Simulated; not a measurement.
The numbers below are computed, except where a source is named.
The rutherfordium ion Rf3+, 101 electrons, occupied as [Rn] 5f14 7s1.

Code: a radial shooting solver on a logarithmic mesh with Libxc functionals. Model: Dirac Kohn-Sham, PBEsol, spin-unpolarised, spherical densities, finite nucleus; Fermi nuclear charge, rms radius 5.95 fm (estimated from 0.836 A^(1/3) + 0.57 fm).

Energy parts (eV):
| part | energy |
|---|---|
| total | -1053148.50 |
| kinetic | 1396851.36 |
| electron-nucleus | -2815949.60 |
| Hartree | 382165.58 |
| exchange-correlation | -16215.85 |

Orbitals (lengths in bohr, moments of r in powers of bohr; <r^-3> diverges for s and p1/2):
\begin{tabular}{lrrrrrr}
orbital & occ. & eigenvalue (eV) & <r^2> & <r^-3> & <r^4> & <r> \\ \hline
1s1/2 & 2 & -157101.5 & 0.0001815 & - & 9.903e-08 & 0.01125 \\
2s1/2 & 2 & -30844.46 & 0.002614 & - & 0.00001251 & 0.04626 \\
2p1/2 & 2 & -29937.91 & 0.001736 & - & 6.797e-06 & 0.03663 \\
2p3/2 & 4 & -22750.01 & 0.002888 & 55690 & 0.00001646 & 0.04864 \\
3s1/2 & 2 & -8099.852 & 0.01706 & - & 0.0004455 & 0.1214 \\
3p1/2 & 2 & -7669.205 & 0.01507 & - & 0.0003666 & 0.1130 \\
3p3/2 & 4 & -5961.111 & 0.02106 & 14600 & 0.0006950 & 0.1344 \\
3d3/2 & 4 & -5284.472 & 0.01555 & 2631 & 0.0004256 & 0.1151 \\
3d5/2 & 6 & -4967.055 & 0.01710 & 1864 & 0.0005052 & 0.1211 \\
4s1/2 & 2 & -2226.702 & 0.07731 & - & 0.008550 & 0.2613 \\
4p1/2 & 2 & -2022.299 & 0.07574 & - & 0.008399 & 0.2576 \\
4p3/2 & 4 & -1550.448 & 0.1008 & 4119 & 0.01470 & 0.2978 \\
4d3/2 & 4 & -1229.178 & 0.09715 & 715.4 & 0.01439 & 0.2904 \\
4d5/2 & 6 & -1147.522 & 0.1046 & 490.4 & 0.01661 & 0.3016 \\
4f5/2 & 6 & -724.1348 & 0.09260 & 129.6 & 0.01470 & 0.2827 \\
4f7/2 & 8 & -700.9302 & 0.09596 & 119.0 & 0.01572 & 0.2880 \\
5s1/2 & 2 & -548.6553 & 0.3096 & - & 0.1337 & 0.5259 \\
5p1/2 & 2 & -461.6728 & 0.3266 & - & 0.1512 & 0.5389 \\
5p3/2 & 4 & -334.9597 & 0.4351 & 1097 & 0.2689 & 0.6224 \\
5d3/2 & 4 & -207.9154 & 0.5147 & 166.0 & 0.3956 & 0.6732 \\
5d5/2 & 6 & -189.4189 & 0.5580 & 111.2 & 0.4662 & 0.7009 \\
6s1/2 & 2 & -105.0566 & 1.454 & - & 3.022 & 1.141 \\
6p1/2 & 2 & -77.8124 & 1.757 & - & 4.536 & 1.251 \\
6p3/2 & 4 & -56.8236 & 2.537 & 169.0 & 9.515 & 1.504 \\
5f5/2 & 6 & -47.1962 & 1.018 & 17.63 & 1.993 & 0.9225 \\
5f7/2 & 8 & -44.1903 & 1.083 & 15.69 & 2.286 & 0.9503 \\
7s1/2 & 1 & -27.9113 & 8.102 & - & 92.69 & 2.701 \\
6d3/2 & 0 & -27.7624 & 4.836 & 14.03 & 37.30 & 2.059 \\
6d5/2 & 0 & -26.2423 & 5.332 & 9.050 & 45.12 & 2.164 \\
7p1/2 & 0 & -21.7059 & 10.76 & - & 164.3 & 3.110 \\
7p3/2 & 0 & -18.4441 & 14.29 & 28.70 & 285.9 & 3.587 \\
\end{tabular}

The highest occupied level is 7s1/2 at -27.911 eV. The density falls to 0.001 e/bohr^3 at r = 3.80 bohr. Summed over all electrons, <r^2> = 51.25 bohr^2, which gives a Langevin (diamagnetic) susceptibility term of -40.6 x 10^-6 cm^3/mol. For comparison, the ionisation energy in NIST's Atomic Spectra Database is 31.87 eV (theoretical). In exact Kohn-Sham theory the highest level is minus the ionisation energy, but local and semilocal functionals leave it too shallow, through self-interaction and a potential that decays too fast; potentials with the right tail come closer.

Beside tabulated values, note that spin-unpolarised runs miss the spin-polarisation part of the exchange energy of open shells.

The run behind this took 0.2 s (wall time) on one thread (processor not recorded).
